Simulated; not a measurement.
Results at the PBE0-D4/def2-TZVP geometry: HOMO energy (PBE0/def2-TZVPP) -6.60 eV; LUMO energy (PBE/def2-TZVPP) -2.05 eV; HOMO–LUMO gap (B3LYP/def2-TZVPP) 4.89 eV.

Each molecule was computed in one conformer, which needn't be the lowest.

(1) Which molecule gave them?
A. `O/C(F)=[CH]\[GeH3]`
B. `OC1CCS1`
C. `B[CH2][Zn][NH2]`
D. `[SiH3]P[NH][GaH2]`

Answers

(1) D. The others give `B[CH2][Zn][NH2]`: -7.02, -1.88, 5.59; `O/C(F)=[CH]\[GeH3]`: -7.01, -0.56, 6.93; `OC1CCS1`: -6.56, -0.98, 6.06.

B3LYP here is the variant with VWN-RPA as its local correlation; programs differ in this.

Wall times of runs on species here: PBE0-D4/def2-TZVP vibrational analysis (3 runs), 1.9 to 4.5 min each. They ran on 4 threads of Arm Neoverse N1 or Arm Neoverse V1. Shared hosts; development build.
